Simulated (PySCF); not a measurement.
3-bromostyrene, C8H7Br.
Bonds: C1–C2 (double), C2–C3, C3–C4 (aromatic), C4–C5 (aromatic), C5–C6 (aromatic), C6–C7 (aromatic), C7–Br8, C7–C9 (aromatic), C3–C9 (aromatic). Hydrogens: H10, H11 on C1; H12 on C2; H13 on C4; H14 on C5; H15 on C6; H16 on C9.

All values: PBE0/def2-SVPD (PySCF, non-relativistic), on one gas-phase PBE0-D3(BJ)/def2-SVP geometry that isn't relaxed in the solvent. The solvent is an IEF-PCM continuum (van der Waals radii × 1.2). The model holds no explicit solvent molecules, cavitation or dispersion. Spin–orbit coupling is left out although an atom past zinc is present.

Gas phase at PBE0/def2-SVPD: HOMO -6.86 eV, LUMO -1.47 eV, dipole 1.77 D.

What does the continuum do to the energy, the frontier levels and the dipole at PBE0/def2-SVPD in dichloromethane?

| solvent | ε | E(solvent) − E(gas) (kcal/mol) | polarisation term (kcal/mol) | distortion of the solute (kcal/mol) | HOMO (eV) | LUMO (eV) | dipole (D) |
| --- | --- | --- | --- | --- | --- | --- | --- |
| dichloromethane | 8.93 | -3.37 | -3.77 | 0.40 | -6.81 | -1.40 | 2.29 |

Polarisation term: ½ Σ q·V over the induced surface charges. Distortion: the rise of the solute's own energy as its density leaves the gas-phase optimum.

Which radius a makes the point-dipole formula ΔE = −[(ε − 1)/(2ε + 1)]·μ²/a³ give the value in dichloromethane, with the gas-phase dipole?

μ = 0.697 au and |ΔE| = 0.00537 Eh give a = 1.78 Å; the farthest nucleus lies 3.90 Å from the centroid of the nuclei, so such a sphere wouldn't even hold the nuclei. The formula assumes a rigid point dipole at the centre of a sphere.

How does the static polarisability (PBE0/def2-SVPD, frozen core, with the continuum's full static response) change?

| medium | isotropic (au) | principal values (au) | ⟨r²⟩ of the electrons (bohr²) |
| --- | --- | --- | --- |
| gas | 120.6 | 68.1, 133.0, 160.8 | 2060.1 |
| dichloromethane | 164.0 | 92.1, 184.1, 215.9 | 2058.4 |

The isotropic value in dichloromethane is 1.36 times the gas-phase one; no cavity-field correction is applied. ⟨r²⟩ is taken about the centre of nuclear charge.

The run took 53 s on an Arm Neoverse V1 with one thread, on a shared host, and the process peaked at 1.1 GiB of memory. This is the whole response run at PBE0/def2-SVPD in dichloromethane, SCF included.

Conformer computed: `[CH2:1]=[CH:2][c:3]1[cH:4][cH:5][cH:6][c:7]([Br:8])[cH:9]1`: C1–C2–C3–C4 180°.
